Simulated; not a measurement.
Values are calculated unless marked as measured or tabulated.
Bk, 97 electrons, occupied as [Rn] 5f9 7s2. Level of theory: scalar-relativistic Kohn-Sham, AM05, spin-polarised, spherical densities, finite nucleus; open shells are filled with parallel spins first (spin-orbit coupling, left out, can overturn this in heavy ions); Fermi nuclear charge, rms radius 5.82 fm (estimated from 0.836 A^(1/3) + 0.57 fm) (a radial shooting solver on a logarithmic mesh with Libxc functionals).

X-ray form factor f0, the Fourier transform of the density (f0(0) = 97):

| sin(theta)/lambda (1/angstrom) | f0 (electrons) |
|---|---|
| 0.05 | 95.414 |
| 0.1 | 91.650 |
| 0.15 | 87.100 |
| 0.2 | 82.342 |
| 0.25 | 77.599 |
| 0.3 | 73.055 |
| 0.4 | 64.997 |
| 0.5 | 58.391 |
| 0.6 | 52.925 |
| 0.8 | 44.304 |
| 1 | 37.806 |
| 1.25 | 31.562 |
| 1.5 | 26.542 |
| 2 | 19.188 |

The calculation behind this needed 0.52 s of wall time on one thread (processor not recorded).
